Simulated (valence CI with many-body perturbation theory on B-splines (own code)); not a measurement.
E1 transitions of Cn49+

Computed by valence CI with perturbative core correlation (CI+MBPT): three valence electrons over a frozen Dirac-Fock core [Kr] 4d10 4f14, a basis of 11 s, 11 p, 10 d, 8 f, 5 g, 2 h functions for each j, with the one-electron correlation potential Σ1, the two-electron term Σ2, the three-electron term Σ3, Breit, model QED; selected CI, second order for the rest, scaled by the run's own slope (own B-spline code, finite nucleus).

No measured spectrum was set against this ion. As an estimate, large intervals hold to a few tenths of a per cent, small ones and those within an open d or f shell to about a per cent. The list stops below the first excitations out of the core. The start configuration was taken from a lighter ion of the sequence.

Lines 1 to 5 of 5 in falling wavelength, among levels below 388.29 eV, chosen from the strongest by gf and those to the six lowest levels. Wavelengths and rates use the calculated energies. Electric multipoles are in the length gauge, E1 and E2 with the static RPA response of the core. Weak lines are less certain than strong ones. Lines between different terms over intervals too small for the method are left out, as are lines whose strength nearly cancels.

Levels are named by their leading jj configuration (3d3/2^4 stands for four electrons in 3d with j = 3/2), which in mixed levels can hold well under half, so a name can repeat and another be missing.

```tsv
λ vac (nm)	Upper	Lower	A (s⁻¹)	log gf	Branch %
12.32	(5s 5p1/2 5p3/2) J=3/2	(5s^2 5p3/2) J=3/2	5.20e+09	-1.32	7.9
11.43	(5s 5p1/2 5p3/2) J=5/2	(5s^2 5p3/2) J=3/2	3.00e+10	-0.45	99.9
10.96	(5s 5p1/2^2) J=1/2	(5s^2 5p1/2) J=1/2	6.85e+10	-0.61	100.0
7.674	(5s^2 5p3/2) J=3/2	(5s 5p1/2^2) J=1/2	2.74e+08	-3.01	66.8
3.303	(5s 5p1/2 5p3/2) J=3/2	(5s^2 5p1/2) J=1/2	6.03e+10	-1.40	91.9
```

Cost: the run behind this took 71 s of wall time on one thread of Arm Neoverse V2. The host was shared, so the time is rough.
